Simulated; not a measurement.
A set of 12 reactions (hydrogenolysis), with CCSD(T)/CBS values in kJ/mol:

```tsv
reaction	ΔE
`FC1=NC(F)[Se]1` + H₂ → `FC1N=C[Se]1` + H–F	-77.5
`CB(F)CI` + H₂ → `CBF` + `CI`	-0.2
`[I][GeH]1[BH][CH2]1` + H₂ → `[BH]1[CH2][GeH2]1` + HI	82.0
`CCCCC(C)O` + H₂ → `CCCCCC` + H₂O	-89.1
`CC(C)[O][Mg][F]` + H₂ → `CC(C)[O][MgH]` + H–F	155.6
`[OH][In]([SH])[SeH]` + H₂ → `[OH][InH][SH]` + H₂Se	92.2
`[F][GeH2][CH2][GaH2]` + H₂ → `[CH3][GeH2][F]` + `[GaH3]`	11.7
`C[C](=O)[GaH][SiH3]` + H₂ → `[SiH3][GaH2]` + `CC=O`	-26.8
`[F][Sn]([Br])([Br])[Br]` + H₂ → `[Br][SnH]([Br])[Br]` + H–F	23.8
`F/C=[C](/[AlH2])[SiH3]` + H₂ → `F/C=C/[SiH3]` + `[AlH3]`	13.2
`C[Si](O)(O)[SiH3]` + H₂ → `C[SiH](O)[SiH3]` + H₂O	92.5
`CCN(C)[SiH3]` + H₂ → `CN(C)[SiH3]` + CH₄	-62.0
```

Program: an electronic-structure code. Geometries: PBE0-D4/def2-TZVP. ΔE: electronic, gas phase. CCSD(T)/CBS is the MP2 limit (def2-TZVPP, def2-QZVPP) plus CCSD(T) − MP2 in def2-TZVPP, frozen cores. This one scheme is used for every species. Double bonds are as drawn, so ΔE can hold a change between cis and trans. DFT in def2-TZVPP. B3LYP here is the variant with VWN-RPA as its local correlation; programs differ in this. Elements past krypton have def2 core potentials. For Br, Ga, Ge, I, In, Mg, Se, Sn outer-core shells are correlated without core-valence functions, which leaves a few kJ/mol of doubt a bond. Scalar relativity is left out up to krypton. Each species was taken in one conformer, which may not be the lowest. Close contacts that the SMILES don't draw, and that count in the energies: Ga···F 2.25 Å in `[F][GeH2][CH2][GaH2]`.

(1) Give the mean, mean absolute and largest difference (level minus CCSD(T)/CBS, kJ/mol) for: PBE-D4, r2SCAN-D4, PBE0-D4, B3LYP-D4, ωB97X-V, ωB97M-V, B2PLYP, PBE0, HF/def2-TZVPP, MP2/def2-TZVPP, SCS-MP2/def2-TZVPP, CCSD/def2-TZVPP, MP2/def2-QZVPP, CCSD/CBS(def2). (Estimate.)

The largest T1 diagnostic in the set is 0.017, for `C[C](=O)[GaH][SiH3]` (customary mark 0.02).

CCSD(T)/CBS is a level of theory with its own doubt, and the functionals carry their triple-zeta basis error, so these figures describe this set and don't rank the functionals.

## Answers

(1) The calculation gave: 
```tsv
level	mean	mean absolute	largest
PBE-D4	3.5	6.5	24.4
r2SCAN-D4	5.6	7.0	26.3
PBE0-D4	-2.1	5.4	16.5
B3LYP-D4	0.5	5.5	17.2
ωB97X-V	-2.1	7.8	19.9
ωB97M-V	-1.1	5.9	17.7
B2PLYP	-2.9	6.3	-13.9
PBE0	-6.3	9.2	-16.0
HF/def2-TZVPP	-20.5	21.3	-46.2
MP2/def2-TZVPP	3.5	3.9	7.5
SCS-MP2/def2-TZVPP	-1.4	2.9	-7.8
CCSD/def2-TZVPP	-7.5	7.8	-14.9
MP2/def2-QZVPP	5.0	5.3	11.0
CCSD/CBS(def2)	-5.1	5.1	-9.2
```

Wall-clock times of runs on species here (2 to 21 atoms): PBE-D4/def2-TZVPP single point (34 runs), 0.1 to 12 s each on 2 to 4 threads, plus one NVIDIA H100 GPU for 2 of the runs; CCSD(T)/def2-QZVPP single point (11 runs), 0.15 to 63 s each on 2 to 4 threads, plus one NVIDIA H100 GPU for 2 of the runs; wB97M-V/def2-TZVPP single point (34 runs), 0.15 to 52 s each on 2 to 4 threads, plus one NVIDIA H100 GPU for 2 of the runs; PBE0-D4/def2-TZVP vibrational analysis (30 runs), 0.15 s to 5 min each on 2 to 4 threads. They ran on various AMD EPYC, Arm Neoverse and Intel Xeon processors (where recorded). Some hosts and some GPUs were shared, and the program was a development build.
